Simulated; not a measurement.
All-electron atom: No3+ in [Rn] 5f13.

All-electron calculation, non-relativistic Kohn-Sham, PBE, spin-unpolarised, spherical densities, point nucleus; relativity is left out, which matters for an element this heavy. Program: a radial shooting solver on a logarithmic mesh with Libxc functionals.

Energy parts (eV):
| part | energy |
|---|---|
| total | -892332.73 |
| kinetic | 892171.91 |
| electron-nucleus | -2115280.99 |
| Hartree | 344811.47 |
| exchange-correlation | -14035.12 |

Orbitals (lengths in bohr, moments of r in powers of bohr):
orbital  occ.  eigenvalue (eV)      <r^2>
1s          2        -124489.9  0.0002931
2s          2        -22064.13   0.004466
2p          6        -21423.16   0.003269
3s          2        -5763.986    0.02648
3p          6        -5443.050    0.02403
3d         10        -4843.292    0.01800
4s          2        -1546.625     0.1147
4p          6        -1392.908     0.1139
4d         10        -1104.796     0.1101
4f         14        -701.1447    0.09750
5s          2        -358.3300     0.4600
5p          6        -294.8376     0.4931
5d         10        -181.5646     0.5864
6s          2         -68.0245      2.336
6p          6         -50.2623      2.915
5f         13         -45.8811      1.055
6d          0         -24.9016      5.544
7s          0         -20.9997      12.13

The highest occupied level is 5f at -45.881 eV. Virial ratio -V/T = 2.00018. The electron density at the nucleus is 7.686e+05 e/bohr^3.

Run time: the run behind this took 0.2 s of wall time on one thread (processor not recorded).
